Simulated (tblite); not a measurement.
Species: CH₃F₃P₄.
SMILES with atom numbers: `[F:1][C:2]([F:3])([F:4])[P:5]1[PH:6][PH:7][PH:8]1` (hydrogens: H9 on P6; H10 on P7; H11 on P8)

Computed with GFN2-xTB (tblite), gas phase: L-BFGS steps from a force-field or distance-geometry start until the largest atomic force falls under 0.01 eV/Å.

Step 51: E = -760.9254 eV
```
atom  x, y, z in Å  |  force x, y, z in eV/Å
F1     -2.6155   -0.5580   -0.1565    0.010   0.013   0.012
C2     -1.6851    0.3353    0.1902   -0.001   0.001   0.001
F3     -2.2129    1.5526    0.0370    0.002  -0.014   0.003
F4     -1.4808    0.1758    1.5131    0.023  -0.003  -0.059
P5     -0.1703    0.1484   -0.9248    0.010  -0.002   0.053
P6      0.7287   -1.7308   -0.1143   -0.004   0.078   0.155
P7      2.3306   -0.4887    0.8071   -0.020   0.019  -0.160
P8      1.3257    1.3947    0.1735   -0.034  -0.098   0.138
H9     -0.0053   -1.7512    1.0898    0.075  -0.015  -0.124
H10     3.1769   -0.5469   -0.3197   -0.136   0.016   0.108
H11     0.6136    1.4713    1.3885    0.074   0.005  -0.128
```

Step 52: E = -760.9335 eV
```
atom  x, y, z in Å  |  force x, y, z in eV/Å
F1     -2.6027   -0.5676   -0.0731    0.022   0.013   0.021
C2     -1.6572    0.3259    0.2321   -0.018   0.003   0.030
F3     -2.1993    1.5420    0.1204    0.010  -0.018   0.011
F4     -1.3803    0.1540    1.5407    0.010  -0.001  -0.080
P5     -0.2063    0.1591   -0.9673    0.023  -0.011   0.052
P6      0.7456   -1.7184   -0.2055   -0.033   0.064   0.153
P7      2.2298   -0.4764    0.8870    0.012   0.006  -0.155
P8      1.3389    1.3927    0.0813   -0.043  -0.062   0.136
H9     -0.0660   -1.8583    0.9370    0.063  -0.005  -0.127
H10     3.2007   -0.5691   -0.1288   -0.099   0.012   0.091
H11     0.6023    1.6188    1.2599    0.054  -0.002  -0.130
```

Step 53: E = -760.9401 eV
```
atom  x, y, z in Å  |  force x, y, z in eV/Å
F1     -2.5870   -0.5769    0.0022    0.064   0.028   0.035
C2     -1.6286    0.3170    0.2683   -0.025   0.001   0.067
F3     -2.1831    1.5315    0.1953    0.043  -0.050   0.022
F4     -1.2841    0.1334    1.5614   -0.026   0.013  -0.151
P5     -0.2347    0.1678   -1.0037    0.016  -0.016   0.098
P6      0.7589   -1.7063   -0.2805   -0.060   0.107   0.268
P7      2.1379   -0.4650    0.9552    0.023   0.017  -0.330
P8      1.3489    1.3898    0.0050   -0.082  -0.107   0.244
H9     -0.1217   -1.9474    0.7990    0.135   0.027  -0.209
H10     3.2110   -0.5866    0.0392   -0.198   0.024   0.176
H11     0.5880    1.7453    1.1424    0.110  -0.045  -0.221
```

Task: Estimate the geometry and energy of step 54. (The exact step hangs on the optimiser's Hessian estimate; all steps are aligned on step 53, rigid shifts and turns removed.)

Result: E = -760.9560 eV, largest force 0.385 eV/Å
```
atom  x, y, z in Å  |  force x, y, z in eV/Å
F1     -2.5590   -0.5890    0.0891    0.121   0.044   0.044
C2     -1.5876    0.3057    0.3063   -0.036  -0.003   0.114
F3     -2.1550    1.5176    0.2812    0.092  -0.091   0.034
F4     -1.1597    0.1078    1.5751   -0.109   0.039  -0.198
P5     -0.2596    0.1759   -1.0400   -0.022  -0.007   0.100
P6      0.7724   -1.6890   -0.3513   -0.076   0.105   0.301
P7      2.0208   -0.4493    1.0248    0.001   0.029  -0.384
P8      1.3575    1.3817   -0.0680   -0.101  -0.108   0.283
H9     -0.1794   -2.0393    0.6372    0.188   0.071  -0.221
H10     3.1823   -0.5984    0.2277   -0.208   0.026   0.175
H11     0.5729    1.8789    1.0017    0.148  -0.106  -0.247
```

The energy changes by -0.0158 eV. The first-order estimate −F·Δx gives -0.0246 eV and the mean of the old and new forces, exact on a quadratic surface, -0.0142 eV. The step makes an angle of 85° with the force vector and moves no atom by more than 0.195 Å.

What follows is the cost of the whole relaxation. The run took 0.68 s of wall time on one thread of an AMD EPYC 7B13, shared host with 64 logical CPUs at a one-minute load of 5.9.
